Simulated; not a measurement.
Input (PBE0/STO-3G):

Input:
```yaml
crystal:
  periodic: [false, false, false]
  atoms:
    - {symbol: F, position_ang: [1.61414177, -0.75939650, -0.00912198]}
    - {symbol: C, position_ang: [0.70663291, 0.38027081, -0.03316302]}
    - {symbol: C, position_ang: [-0.52663378, -0.12917789, 0.01840335]}
    - {symbol: F, position_ang: [-1.63954444, 0.72176293, 0.01129491]}
    - {symbol: H, position_ang: [-0.85137075, -1.16785533, 0.06900167]}
basis:
  gaussian:
    orbitals: STO-3G
hamiltonian:
  xc: {name: PBE0}
total_charge: -1
```

Output:

```
Functional definition: PBE0
integrals: 0.01 GiB planned
298 factors; integrals over basis functions are off by at most 3.5e-5 eV
mean field: 0.07 GiB planned
mean field evaluation 1: about -7404.0829 eV, gradient 2.3e1 eV
mean field evaluation 2: about -7402.8195 eV, gradient 3.1e1 eV
mean field evaluation 4: about -7405.8010 eV, gradient 1.2e0 eV
mean field evaluation 8: about -7405.7933 eV, gradient 5.9e-3 eV
mean field -7405.79331962 eV, -272.1578846692 hartree, gradient 1.4e-5 eV, S^2 0.000000; 0 other end points of the search recorded, 0 dependent functions left out
reference -7405.79332709 eV, -272.1578849434 hartree; 16, 16 occupied and 5, 5 virtual orbitals, 298 factors
Total energy: -7405.79332709 eV, -272.1578849434 hartree
```

It need not be the lowest isomer of its formula. Whether it binds its extra electron was not tested at this geometry.
